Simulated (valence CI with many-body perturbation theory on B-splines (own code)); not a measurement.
**Og¹⁰²⁺: what each term of the Hamiltonian does**

Computed by relativistic CI+MBPT: six valence electrons over a frozen Dirac-Fock core [Ne], radial functions for each j: 9 s, 9 p, 8 d, 6 f, 3 g, 1 h, with the one-electron correlation potential Σ1, the two-electron term Σ2, the three-electron term Σ3, Breit, model QED; selected CI, second order for the rest, scaled by the run's own slope (own B-spline code, finite nucleus).

The last digits are not significant, and no measured levels were compared; by estimate large intervals hold to a few tenths of a per cent, small ones and those within an open d or f shell to about a per cent. Among the levels kept, up to 1800 cm⁻¹ of a level comes from second order outside the variational space, and about a tenth of that is noise between levels of different J, which matters for small intervals. The start configuration was taken from a lighter ion of the sequence.

Each rung adds one term. CI alone is the Dirac-Coulomb CI over the frozen core; QED comes last and gives the full result, which names the levels. Energies are above (3s^2 3p1/2^2 3p3/2^2) J=2 on the same rung, in eV.

Levels are named by their leading jj configuration (3d3/2^4 stands for four electrons in 3d with j = 3/2), which in mixed levels can hold well under half, so a name can repeat and another be missing.

| Level | CI alone |
| --- | --- |
| (3s^2 3p1/2^2 3p3/2^2) J=0 | 34.2 |
| (3s^2 3p1/2^2 3p3/2 3d3/2) J=2 | 444.3 |
| (3s^2 3p1/2^2 3p3/2 3d3/2) J=3 | 462.1 |
| (3s^2 3p1/2^2 3p3/2 3d3/2) J=1 | 460.9 |
| (3s^2 3p1/2^2 3p3/2 3d3/2) J=0 | 459.2 |
| (3s^2 3p1/2^2 3d3/2^2) J=2 | 907.8 |
| (3s^2 3p1/2^2 3d3/2^2) J=0 | 952.1 |
| (3s^2 3p1/2^2 3p3/2 3d5/2) J=4 | 1143.3 |
| (3s^2 3p1/2^2 3p3/2 3d5/2) J=2 | 1160.2 |
| (3s^2 3p1/2^2 3p3/2 3d5/2) J=3 | 1191.5 |
| (3s^2 3p1/2^2 3p3/2 3d5/2) J=1 | 1210.5 |
| (3s^2 3p1/2^2 3d3/2 3d5/2) J=3 | 1617.9 |
| (3s^2 3p1/2^2 3d3/2 3d5/2) J=2 | 1636.5 |
| (3s^2 3p1/2^2 3d3/2 3d5/2) J=4 | 1646.0 |
| (3s^2 3p1/2^2 3d3/2 3d5/2) J=1 | 1645.1 |
| (3s^2 3p1/2^2 3d5/2^2) J=4 | 2343.1 |

(1) What do these energies become with core correlation, Breit and QED?

(2) How does the ionisation energy move along the ladder, and which term matters most?

Answers

(1) (3s^2 3p1/2^2 3p3/2^2) J=0 36.9 (+2.74); (3s^2 3p1/2^2 3p3/2 3d3/2) J=2 436.1 (-8.21); (3s^2 3p1/2^2 3p3/2 3d3/2) J=3 451.4 (-10.67); (3s^2 3p1/2^2 3p3/2 3d3/2) J=1 453.3 (-7.61); (3s^2 3p1/2^2 3p3/2 3d3/2) J=0 454.7 (-4.48); (3s^2 3p1/2^2 3d3/2^2) J=2 891.6 (-16.28); (3s^2 3p1/2^2 3d3/2^2) J=0 941.2 (-10.96); (3s^2 3p1/2^2 3p3/2 3d5/2) J=4 1122.8 (-20.43); (3s^2 3p1/2^2 3p3/2 3d5/2) J=2 1141.5 (-18.67); (3s^2 3p1/2^2 3p3/2 3d5/2) J=3 1171.2 (-20.30); (3s^2 3p1/2^2 3p3/2 3d5/2) J=1 1194.0 (-16.52); (3s^2 3p1/2^2 3d3/2 3d5/2) J=3 1590.2 (-27.66); (3s^2 3p1/2^2 3d3/2 3d5/2) J=2 1609.7 (-26.82); (3s^2 3p1/2^2 3d3/2 3d5/2) J=4 1614.3 (-31.75); (3s^2 3p1/2^2 3d3/2 3d5/2) J=1 1622.5 (-22.56); (3s^2 3p1/2^2 3d5/2^2) J=4 2303.2 (-39.88).

(2) CI alone 18005, + Σ1 18006, + Σ2 18007, + Σ3 18005, + Breit 17983, + QED 17975 eV. The largest step is Breit, -22 eV.

Time and hardware: the run behind this took 8.4 min of wall time on one thread of Intel Xeon at 2.3 GHz. The host was shared with other jobs, which can slow a run.
